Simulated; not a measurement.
Consider the cleavage of the Si–B bond: `B[SiH2][SiH](C)N` + NH₃ → `C[SiH](N)[SiH2]N` + BH₃.

Computed with an electronic-structure code on PBE0-D4/def2-TZVP structures; ΔE is electronic, products minus reactants. CBS: MP2 limit from def2 TZ/QZ plus the TZ coupled-cluster correction, frozen cores. This one scheme is used for every species. DFT in def2-TZVPP. B3LYP here is the variant with VWN-RPA as its local correlation; programs differ in this. Each species was taken in one conformer, which may not be the lowest.

```
             level  ΔE (kJ/mol)  difference from CCSD(T)/CBS
         r2SCAN-D4        -32.8                         11.5
          B3LYP-D4        -44.0                          0.3
           ωB97M-V        -48.5                         -4.2
            B2PLYP        -48.0                         -3.7
               PBE        -20.3                         24.0
            r2SCAN        -32.7                         11.6
              PBE0        -30.9                         13.4
             B3LYP        -42.9                          1.4
     HF/def2-TZVPP        -67.6                        -23.3
    MP2/def2-TZVPP        -53.0                         -8.7
SCS-MP2/def2-TZVPP        -56.7                        -12.4
   CCSD/def2-TZVPP        -47.8                         -3.5
CCSD(T)/def2-TZVPP        -44.3                          0.0
    MP2/def2-QZVPP        -53.2                         -8.9
SCS-MP2/def2-QZVPP        -56.8                        -12.5
    CCSD/CBS(def2)        -47.8                         -3.5
       CCSD(T)/CBS        -44.3                            0
```

Largest T1 diagnostic among the species: 0.014.

In def2-TZVPP, CCSD(T) changes the Hartree–Fock value by +23.3 kJ/mol (the triples alone add +3.5 kJ/mol) and MP2 changes it by +14.6 kJ/mol. From PBE to PBE0 (25 % exact exchange), in def2-TZVPP and without D4, ΔE moves by −10.6 kJ/mol.

CCSD(T)/CBS has its own doubt, a few kJ/mol and more with outer-core shells, so smaller differences from it don't rank the levels.

Wall times of runs on species here (4 to 15 atoms): PBE0-D4/def2-TZVPP single point (4 runs), 0.45 to 2.9 s each on 2 to 4 threads, plus one NVIDIA H100 GPU for one of the runs; r2SCAN-D4/def2-TZVPP single point (4 runs), 0.9 to 3.7 s each on 2 to 4 threads, plus one NVIDIA H100 GPU for one of the runs; PBE0-D4/def2-TZVP vibrational analysis (2 runs), 3.5 to 7.5 s each on 2 threads; PBE0-D4/def2-TZVP relaxation (4 runs), 2 to 22 s each on 2 to 4 threads, plus one NVIDIA H100 GPU for one of the runs. They ran on AMD EPYC 7R13 or AMD EPYC 9R45 (where recorded). Some hosts and some GPUs were shared, and the program was a development build.
